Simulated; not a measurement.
The table gives one normalised radial function P(r) = r R(r) of Am in [Hg] 5f7 6p5 7s2 6d1 (r in bohr). All-electron calculation, scalar-relativistic Kohn-Sham, LDA (Slater exchange, Perdew-Wang correlation), spin-polarised, spherical densities, finite nucleus; open shells are filled with parallel spins first (spin-orbit coupling, left out, can overturn this in heavy ions); Fermi nuclear charge, rms radius 5.9048 fm. Program: a radial shooting solver on a logarithmic mesh with Libxc functionals.

| r | P |
|---|---|
| 0.001438 | 0.0301 |
| 0.002362 | 0.0383 |
| 0.00391 | 0.0445 |
| 0.006421 | 0.0427 |
| 0.01054 | 0.0241 |
| 0.01745 | -0.0176 |
| 0.02866 | -0.0619 |
| 0.04707 | -0.0459 |
| 0.07791 | 0.0605 |
| 0.1279 | 0.0655 |
| 0.2118 | -0.1174 |
| 0.3478 | 0.0197 |
| 0.5711 | 0.1586 |
| 0.9453 | -0.2416 |
| 1.552 | -0.0665 |
| 2.549 | 0.5097 |
| 4.22 | 0.5045 |
| 6.929 | 0.1601 |
| 11.47 | 0.0127 |
| 18.84 | 0.0002 |

Which n and l does it have? It may be an empty orbital.

Answer. n = 7, l = 0: the number of nodes gives n - l - 1 = 6, the rise at small r (about r^(l+1), flatter next to the nucleus through relativity) gives l, and the extent must fit the shell. The curve is that of 7s up; the table hardly tells the two spins apart. 7s up: eigenvalue -4.937 eV, 6 radial nodes at r = 0.0145, 0.0601, 0.154, 0.337, 0.712, 1.64 bohr, <r> = 3.77 bohr, 90 % of the charge inside 5.53 bohr.

Time and hardware: the run behind this took 0.49 s on one thread (processor not recorded).
